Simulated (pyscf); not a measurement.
`[OH][Si]([OH])([OH])[O][CH]([F])[F]` → `[O]=[CH][F]` + `[OH][Si]([OH])([OH])[F]` (elimination; singlet surface; C–F, O–Si broken, F–Si formed). Structures and frequencies: ωB97X-D3(BJ)/def2-SVP in PySCF. Rate constants from transition-state theory at the high-pressure limit, ωB97M-D3(BJ)/def2-TZVP energies (ideal gas, 1 atm, RRHO with modes under 100 cm⁻¹ raised to 100, one conformer, R ln 2 for chiral ones without a mode under 150 cm⁻¹; no tunnelling), k in s⁻¹.

| T (K) | 1000/T | log10 k |
|---|---|---|
| 298 | 3.354 | -11.19 |
| 600 | 1.667 | 0.54 |
| 900 | 1.111 | ? |
| 1200 | 0.833 | 6.34 |

Task: Fit an Arrhenius line to the three values, give the activation energy, and predict k at 900 K.

Result: Least squares gives log10 k = 12.13 − 6.95 × 1000/T, so Ea = 6.95 × ln 10 × 1.987 = 31.8 kcal/mol, against an electronic barrier of 32.0. At 900 K the line gives 4.41; the computed value is 4.41 (ΔG‡ = 36.5 kcal/mol), close to the line. On the product side the descent ends in a complex (not fully relaxed), 5.3 kcal/mol under the separated species and 39.5 kcal/mol under the saddle at ωB97X-D3(BJ)/def2-TZVP. One saddle was located; it need not be the lowest between these sides.
